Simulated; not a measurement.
The thulium ion Tm3+, 66 electrons, occupied as [Kr] 4d10 4f12 5s1 5p6 6p1 (not the ground configuration).

All-electron calculation, Dirac Kohn-Sham, BLYP, spin-unpolarised, spherical densities, finite nucleus; open shells are shared between the two j in proportion to 2j + 1; Fermi nuclear charge, rms radius 5.2256 fm. Program: a radial shooting solver on a logarithmic mesh with Libxc functionals.

Energy parts (hartree):
| part | energy |
|---|---|
| total | -13577.4332 |
| kinetic | 15030.9929 |
| electron-nucleus | -33551.9872 |
| Hartree | 5229.8307 |
| exchange-correlation | -286.2696 |

Orbitals (lengths in bohr, moments of r in powers of bohr; r(max) is where P^2 peaks):
orbital,occ.,eigenvalue (hartree),r(max),<1/r>,<r^4>
1s1/2,2,-2177.465,0.01261,79.07,8.081e-07
2s1/2,2,-368.4680,0.07207,19.05,0.0001243
2p1/2,2,-351.3444,0.05402,19.03,0.00007586
2p3/2,4,-315.3120,0.06034,16.42,0.0001046
3s1/2,2,-84.01117,0.2035,6.978,0.004695
3p1/2,2,-76.46317,0.1912,6.896,0.004200
3p3/2,4,-68.85574,0.2043,6.227,0.005335
3d3/2,4,-55.95465,0.1611,6.114,0.003726
3d5/2,6,-54.29190,0.1647,5.952,0.004011
4s1/2,2,-17.79026,0.4647,2.922,0.1139
4p1/2,2,-14.75263,0.4663,2.813,0.1272
4p3/2,4,-13.03133,0.4943,2.581,0.1622
4d3/2,4,-8.02683,0.4958,2.361,0.2220
4d5/2,6,-7.71291,0.5049,2.304,0.2401
5s1/2,1,-3.35148,1.077,1.121,3.744
5p1/2,2,-2.48673,1.163,1.003,5.826
5p3/2,4,-2.24311,1.242,0.9262,7.601
4f5/2,5.14286,-1.64203,0.4897,1.779,1.185
4f7/2,6.85714,-1.59452,0.4949,1.754,1.275
5d3/2,0,-1.11392,1.595,0.6662,29.38
5d5/2,0,-1.08987,1.630,0.6515,31.71
6s1/2,0,-0.99909,2.598,0.4559,110.5
6p1/2,0.333333,-0.78925,2.978,0.3968,192.4
6p3/2,0.666667,-0.74693,3.149,0.3767,232.9

The highest occupied level is 6p3/2 at -20.325 eV. The configuration is held as typed, so some empty levels lie below it. The electron density at the nucleus is 9.496e+05 e/bohr^3.

The calculation behind this took 0.18 s of wall time on one thread of Arm Neoverse V2. The host was shared with other jobs, which can slow a run.
